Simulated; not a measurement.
Computed with an electronic-structure code on PBE0-D4/def2-TZVP structures; ΔE is electronic, products minus reactants. CBS: MP2 limit from def2 TZ/QZ plus the TZ coupled-cluster correction, frozen cores. This one scheme is used for every species. DFT in def2-TZVPP. HSE06 is defined as in plane-wave codes. Each species was taken in one conformer, which may not be the lowest.

Reaction (cleavage of the Si–Si bond): `F[SiH](F)[SiH](Cl)Cl` + CH₃OH → `CO[SiH](Cl)Cl` + `F[SiH2]F`

`F[SiH](F)[SiH](Cl)Cl`:

Z-matrix (Å, degrees):
```
Si
F 1 1.589
Si 1 2.346 2 109.1
F 1 1.589 2 107.4 3 118.1
H 1 1.479 2 108.5 3 -124.7
Cl 3 2.047 1 107.4 2 -62.4
Cl 3 2.047 1 107.4 2 179.5
H 3 1.479 1 115.7 2 58.5
```

CH₃OH:

```xyz
6

C    -0.310    0.169    0.047
O     0.955   -0.086   -0.518
H    -0.714    1.048   -0.457
H    -0.253    0.388    1.120
H    -1.011   -0.662   -0.105
H     1.332   -0.856   -0.088
```

`CO[SiH](Cl)Cl`:

Z-matrix (Å, degrees):
```
C
O 1 1.415
H 1 1.093 2 110.8
H 1 1.093 2 110.9 3 121.5
H 1 1.090 2 107.7 3 -119.3
Si 2 1.613 1 126.6 3 -61.7
Cl 6 2.044 2 110.8 1 59.6
Cl 6 2.044 2 110.8 1 -59.5
H 6 1.467 2 107.9 1 -180.0
```

`F[SiH2]F`:

Cartesian coordinates in Å:
```
F -0.236 -1.522 0.207
Si 0.022 0.033 0.037
F -0.490 0.460 -1.401
H -0.771 0.752 1.050
H 1.475 0.277 0.108
```

CCSD(T)/CBS gives -137.6 kJ/mol.

(1) Another level gave -132.7 kJ/mol. Which?
A. revPBE-D4/def2-TZVPP
B. HSE06-D4/def2-TZVPP
C. r2SCAN/def2-TZVPP
D. CAM-B3LYP-D4/def2-TZVPP

Largest T1 diagnostic among the species: 0.012.

## Answers

(1) C. r2SCAN -132.7, CAM-B3LYP-D4 -140.4, revPBE-D4 -110.3, HSE06-D4 -118.2 kJ/mol.

In def2-TZVPP, CCSD(T) changes the Hartree–Fock value by +14.8 kJ/mol (the triples alone add +1.7 kJ/mol) and MP2 changes it by +6.0 kJ/mol. From r2SCAN to r2SCAN0 (25 % exact exchange), in def2-TZVPP and without D4, ΔE moves by −3.2 kJ/mol. Leaving LDA and LC-ωPBE aside and taking each functional with its dispersion term where it has one, the values, not all of them listed here, spread over 31.1 kJ/mol, from BHLYP-D4 to PBE-D4. LDA lies −10.5 kJ/mol from PBE without D4.

CCSD(T)/CBS has its own doubt, a few kJ/mol and more with outer-core shells, so smaller differences from it don't rank the levels.

Wall times of runs on species here (5 to 9 atoms): LC-wPBE/def2-TZVPP single point, 0.55 s on 4 threads; PBE-D4/def2-TZVPP single point (4 runs), 0.55 to 2.5 s each on 2 to 4 threads; BHLYP-D4/def2-TZVPP single point (4 runs), 0.6 to 3.3 s each on 2 to 4 threads; CAM-B3LYP-D4/def2-TZVPP single point (4 runs), 0.65 to 3.8 s each on 2 to 4 threads; PBE0-D4/def2-TZVP relaxation (4 runs), 2.6 to 27 s each on 2 to 4 threads; PBE0-D4/def2-TZVP vibrational analysis (4 runs), 4.1 s to 2.3 min each on 2 to 4 threads. They ran on various Arm Neoverse and Intel Xeon processors (where recorded). Some hosts were shared, and the program was a development build.
